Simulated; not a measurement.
Values are calculated unless marked as measured or tabulated.
Task: All-electron atom: Ac3+ in [Xe] 4f14 5d10 6p6 6d2 (not the ground configuration). Level of theory: Dirac Kohn-Sham, exchange-only PBE, spin-unpolarised, spherical densities, point nucleus; open shells are shared between the two j in proportion to 2j + 1 (a radial shooting solver on a logarithmic mesh with Libxc functionals).

Spin-orbit splittings of the eigenvalues, e(l+1/2) - e(l-1/2), with zeta = 2 splitting/(2l+1) and mean radii in bohr:

| shell | occ. | splitting (eV) | zeta (eV) | <r> j=l-1/2 | <r> j=l+1/2 |
|---|---|---|---|---|---|
| 2p | 6 | ? | ? | 0.04832 | 0.05815 |
| 3p | 6 | 742.5 | 495.0 | 0.1455 | 0.1632 |
| 3d | 10 | 153.1 | 61.24 | 0.1410 | 0.1463 |
| 4p | 6 | 190.2 | 126.8 | 0.3365 | 0.3724 |
| 4d | 10 | 35.25 | 14.10 | 0.3710 | 0.3819 |
| 4f | 14 | 8.879 | 2.537 | 0.3761 | 0.3816 |
| 5p | 6 | 42.82 | 28.54 | 0.7470 | 0.8263 |
| 5d | 10 | 6.259 | 2.504 | 0.9389 | 0.9673 |
| 6p | 6 | 7.693 | 5.129 | 1.730 | 1.924 |
| 6d | 2 | 0.7785 | 0.3114 | 2.565 | 2.642 |

Estimate the 2p splitting.

Result: 3252 eV (zeta = 2168 eV).

The calculation behind this took 0.19 s on one thread (processor not recorded).
